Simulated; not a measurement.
The gradient vanishes at this geometry of WF6.

```xyz
7

W      0.0000     0.0000     0.0000
F      1.1779    -0.4898    -1.4801
F     -1.1779     0.4896     1.4801
F     -1.1696     0.7909    -1.1924
F     -0.9494    -1.6968    -0.1942
F      0.9494     1.6968     0.1942
F      1.1696    -0.7909     1.1924
```
Charge 0, spin multiplicity 3.

Q: A frequency calculation with PBE/def2-TZVP with def2 ECPs, unrestricted follows. What does it show?

A: First-order saddle, 63i cm⁻¹. Vibrational wavenumbers (cm⁻¹): 63i, 122, 122, 137, 137, 151, 187, 238, 238, 420, 420, 504, 572, 691, 699. The lowest imaginary mode moves mainly F6, F5, F2, F3. Stepping along it and relaxing lowers the energy by 0.53 kJ/mol: the bonds are kept (that point against this one: sorted bond angles differing by up to 8°), and the point group is then D2h (minimum). Another start of this set ends 4.31 kJ/mol lower than the final point (same bonds; that end against this one: F–W 1.85/1.87/2.07 against 1.85/1.95 Å; sorted bond angles differing by up to 23°, perhaps another electronic state; C2). At the final point <S²> = 2.00. Spin–orbit coupling is left out, which matters for heavy atoms. The multiplicity was held at 3; this triplet is an excited state. The ground state of WF6 (d⁰) is the closed-shell octahedral singlet, which was not computed here.
